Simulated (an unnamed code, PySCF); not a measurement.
Gas-phase reaction 2 R1 → P1, each structure at its B3LYP-D3(BJ)/def2-TZVP stationary point, reached from a drawn start (curvature not checked).
R1: N2 (SMILES N#N), charge 0, multiplicity 1.
P1, N4 (SMILES N#N.N#N) (charge 0, multiplicity 1):
```xyz
4

N     -2.0538     0.0000    -0.5454
N     -2.0538     0.0000     0.5454
N      1.5084     0.0000     0.0000
N      2.5993     0.0000     0.0000
```

P less R. No zero-point or thermal terms. One arrangement of each flexible species, with no search for the lowest. No counterpoise correction.

Correlated levels freeze the cores. CBS(a, b) extrapolates the correlation energy as X⁻³ and adds the Hartree–Fock energy of set b.

Run with the unnamed code (Gaussian basis) for Hartree–Fock, density functionals and correlated methods; PySCF for the D3/D4 terms. Each number belongs to the level named beside it.

```json
[
 {"level": "SVWN5/def2-TZVPPD", "reaction energy (kcal/mol)": "-0.52"},
 {"level": "revPBE-D4/def2-TZVPPD", "reaction energy (kcal/mol)": "-0.34"},
 {"level": "r2SCAN-D4/def2-TZVPPD", "reaction energy (kcal/mol)": "-0.20"},
 {"level": "B3LYP/def2-TZVPPD", "reaction energy (kcal/mol)": "0.13"},
 {"level": "SCS-MP2/aug-cc-pVTZ", "reaction energy (kcal/mol)": "-0.40"},
 {"level": "CCSD/aug-cc-pVDZ", "reaction energy (kcal/mol)": "-0.40"},
 {"level": "CCSD/aug-cc-pVQZ", "reaction energy (kcal/mol)": "-0.27"},
 {"level": "CCSD(T)/aug-cc-pVDZ", "reaction energy (kcal/mol)": "-0.48"},
 {"level": "CCSD(T)/CBS(aug-cc-pVTZ, aug-cc-pVQZ)", "reaction energy (kcal/mol)": "?"}
]
```

Q: Complete the blanks.

A: 
- CCSD(T)/CBS(aug-cc-pVTZ, aug-cc-pVQZ), reaction energy (kcal/mol): -0.31

The unnamed code is an electronic-structure program.
